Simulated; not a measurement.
A set of 12 reactions (ligand exchange), with CCSD(T)/CBS values in kJ/mol:

| reaction | ΔE |
| --- | --- |
| `[SiH3][In]([Cl])[Cl]` + H–F → `[F][In]([Cl])[Cl]` + SiH₄ | 8.4 |
| `C[SiH2][GaH2]` + `[OH][AlH2]` → `[AlH2][O][GaH2]` + `C[SiH3]` | -71.6 |
| `C[N]([GeH3])[SiH](O)F` + `S[SiH2]Cl` → `O[SiH](F)S[SiH2]Cl` + `C[NH][GeH3]` | 16.5 |
| `C[SiH2][AlH][O][SiH3]` + `OC(F)(F)F` → `C[SiH2]OC(F)(F)F` + `[AlH2][O][SiH3]` | -94.9 |
| `C#CB(O)F` + `C=N` → `C=NB(O)F` + `C#C` | -13.6 |
| `[NH2][Ge][OH]` + CH₃SH → `C[S][Ge][OH]` + NH₃ | -38.7 |
| `[SiH3]C[S][GaH2]` + `[AlH2][O]CS` → `[AlH2][O]CS[SiH3]` + `C[S][GaH2]` | -59.3 |
| `C[Se][SiH2]S` + H₂Te → `S[SiH2][TeH]` + `C[SeH]` | 8.3 |
| `Cl[SiH](Cl)[GeH3]` + `N=C=S` → `S=C=[N][GeH3]` + `Cl[SiH2]Cl` | -34.7 |
| `FC#C[SiH3]` + `N=[CH][SnH3]` → `[SiH3]/N=[CH]\[SnH3]` + `C#CF` | 9.2 |
| `OC(S)S[SiH3]` + `NCCO` → `OCCN[SiH3]` + `OC(S)S` | 15.0 |
| `O[SiH2]S[SiH2][SiH3]` + HI → `O[SiH2]I` + `[SiH3][SiH2]S` | -18.7 |

Computed with an electronic-structure code on PBE0-D4/def2-TZVP structures; ΔE is electronic, products minus reactants. CCSD(T)/CBS adds triple-zeta CCSD(T) − MP2 to the extrapolated MP2 energy (def2 sets, frozen cores). This one scheme is used for every species. Functionals use def2-TZVPP. B3LYP here is the variant with VWN-RPA as its local correlation; programs differ in this. def2 core potentials past Kr. For Ga, Ge, I, In, Se, Sn, Te outer-core shells are correlated without core-valence functions, which leaves a few kJ/mol of doubt a bond. Scalar relativity is left out up to krypton. One conformer a species, not always the lowest. Close contacts that the SMILES don't draw, and that count in the energies: S···Al 2.54 Å in `[AlH2][O]CS`; S···Al 2.50 Å in `[AlH2][O]CS[SiH3]`.

Q: Give the mean, mean absolute and largest difference (level minus CCSD(T)/CBS, kJ/mol) for: r2SCAN-D4, B3LYP-D4, ωB97M-V, PBE, PBE0, B3LYP, HF/def2-TZVPP, MP2/def2-TZVPP, SCS-MP2/def2-TZVPP, CCSD/def2-TZVPP, HF/def2-QZVPP, MP2/def2-QZVPP, HF/CBS(def2), MP2/CBS(def2). (Estimate.)

A: Computed: 
```
             level  mean  mean absolute  largest
         r2SCAN-D4   0.2            3.3     10.6
          B3LYP-D4  -0.9            2.6     -5.1
           ωB97M-V  -0.5            2.5     -6.7
               PBE   4.3            7.9     25.6
              PBE0   3.1            6.0     18.4
             B3LYP  -1.9            3.2     -9.0
     HF/def2-TZVPP  -9.0           13.4    -35.9
    MP2/def2-TZVPP  -1.6            3.5    -11.6
SCS-MP2/def2-TZVPP  -3.0            6.0    -17.5
   CCSD/def2-TZVPP   0.2            4.1     -9.6
     HF/def2-QZVPP  -9.8           14.3    -37.3
    MP2/def2-QZVPP  -2.4            3.0     -9.1
      HF/CBS(def2)  -9.9           14.4    -37.5
     MP2/CBS(def2)  -2.5            3.6     -8.7
```

The largest T1 diagnostic in the set is 0.019, for `N=C=S` (customary mark 0.02).

CCSD(T)/CBS is a level of theory with its own doubt, and the functionals carry their triple-zeta basis error, so these figures describe this set and don't rank the functionals.

Wall-clock times of runs on species here (2 to 14 atoms): PBE0-D4/def2-TZVPP single point (48 runs), 0.15 to 14 s each on 2 to 4 threads, plus one NVIDIA H100 GPU for 3 of the runs; r2SCAN-D4/def2-TZVPP single point (48 runs), 0.5 to 20 s each on 2 to 4 threads, plus one NVIDIA H100 GPU for 3 of the runs; wB97M-V/def2-TZVPP single point (48 runs), 0.55 to 23 s each on 2 to 4 threads, plus one NVIDIA H100 GPU for 3 of the runs; CCSD(T)/def2-QZVPP single point (15 runs), 0.75 to 33 s each on 2 to 4 threads, plus one NVIDIA H100 GPU for 6 of the runs; MP2/def2-QZVPP single point (32 runs), 4.2 to 38 s each on 2 to 4 threads, plus one NVIDIA H100 GPU for 4 of the runs; PBE0-D4/def2-TZVP vibrational analysis (36 runs), 1.2 s to 4.9 min each on 2 to 4 threads. They ran on various AMD EPYC, Arm Neoverse and Intel Xeon processors (where recorded). Some hosts and some GPUs were shared, so the times are rough. The program was a development build.
